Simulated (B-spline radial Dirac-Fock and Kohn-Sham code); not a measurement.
Level of theory: Dirac-Fock ΔSCF + Breit + QED; a radial B-spline solver. Free neutral atoms.

Task: Order these X-ray lines by photon energy, lowest first.
A. Ga Kβ1
B. Dy Lγ1
C. Es Lℓ
D. Tl Lη
E. Pu Lβ4
F. Er Lβ4

Result: F (7749.5 eV), B (8413.1 eV), A (10261.7 eV), D (10986.2 eV), C (13394.2 eV), E (17555.7 eV).

Values without a named source are computed, but for edge energies of neutral atoms, which are taken from tables.
